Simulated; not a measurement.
Hg3+, 77 electrons, occupied as [Kr] 4d10 4f14 5s1.5 5p6 5d9 6d0.5 (fractional occupations, a model configuration). Method: Dirac Kohn-Sham, PBE, spin-unpolarised, spherical densities, point nucleus; open shells fill j = l - 1/2 first; computed with a radial shooting solver on a logarithmic mesh with Libxc functionals.

Normalised radial functions P(r) = r R(r) (large component), r in bohr:

r           5d3/2    6d3/2
0.002561   0.0002   0.0001
0.003005   0.0003   0.0001
0.003526   0.0004   0.0001
0.004105   0.0006   0.0002
0.004817   0.0009   0.0003
0.005608   0.0013   0.0004
0.006581   0.0019   0.0007
0.007723   0.0028   0.0010
0.008991   0.0041   0.0014
0.01055    0.0061   0.0021
0.01228    0.0088   0.0030
0.01441    0.0129   0.0044
0.01692    0.0189   0.0064
0.01969    0.0268   0.0091
0.02311    0.0384   0.0131
0.0269     0.0534   0.0182
0.03157    0.0744   0.0253
0.03705    0.1018   0.0346
0.04313    0.1342   0.0457
0.05062    0.1747   0.0594
0.05892    0.2176   0.0740
0.06915    0.2634   0.0895
0.08115    0.3028   0.1029
0.09447    0.3252   0.1104
0.1109     0.3211   0.1088
0.1301     0.2764   0.0933
0.1514     0.1888   0.0633
0.1777     0.0501   0.0158
0.2069    -0.1127  -0.0397
0.2428    -0.2880  -0.0990
0.2849    -0.4263  -0.1451
0.3317    -0.4837  -0.1628
0.3893    -0.4357  -0.1436
0.4532    -0.2807  -0.0874
0.5318    -0.0232   0.0035
0.6241     0.2850   0.1094
0.7265     0.5707   0.2027
0.8526     0.8100   0.2705
0.9925     0.9431   0.2897
1.165      0.9704   0.2531
1.367      0.8949   0.1596
1.591      0.7565   0.0278
1.867      0.5771  -0.1390
2.174      0.4070  -0.3027
2.551      0.2538  -0.4544
2.994      0.1401  -0.5575
3.485      0.0699  -0.5906
4.09       0.0287  -0.5518
4.761      0.0103  -0.4553
5.587      0.0028  -0.3220
6.557      0.0006  -0.1924
7.633      0.0001  -0.0982
8.958      0.0000  -0.0388
10.43      0.0000  -0.0127
12.24      0.0000  -0.0029

5d3/2: eigenvalue -47.894 eV, 2 radial nodes at r = 0.187, 0.539 bohr, <r> = 1.33 bohr, 90 % of the charge inside 2.00 bohr. 6d3/2: eigenvalue -15.282 eV, 3 radial nodes at r = 0.186, 0.529, 1.64 bohr, <r> = 3.84 bohr, 90 % of the charge inside 5.52 bohr.

Timing: the calculation behind this took 0.16 s of wall time on one thread (processor not recorded).
